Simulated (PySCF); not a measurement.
# CH5NSi, SMILES `N[C][SiH3]` (charge 0, multiplicity 3)

Calculation: PBE0-D4/def2-TZVP // PBE0-D4/def2-SVP (PySCF).

* **highest occupied spin orbital**: -5.34 eV
* **dipole moment**: 2.30 D
* **total energy**: -385.0445 Ha
* **cost**: about 3 core-minutes (a rough figure)

Bonds (Å): N1–C2 1.364, N1–H4 1.019, N1–H5 1.019, C2–Si3 1.837, Si3–H6 1.502, Si3–H7 1.493, Si3–H8 1.502. Angles (°): C2–N1–H4 116.1, C2–N1–H5 116.1, H4–N1–H5 110.8, N1–C2–Si3 135.7, C2–Si3–H6 112.3, C2–Si3–H7 108.5, C2–Si3–H8 112.2, H6–Si3–H7 108.2, H6–Si3–H8 107.4, H7–Si3–H8 108.2.
Charge 0, spin multiplicity 3.
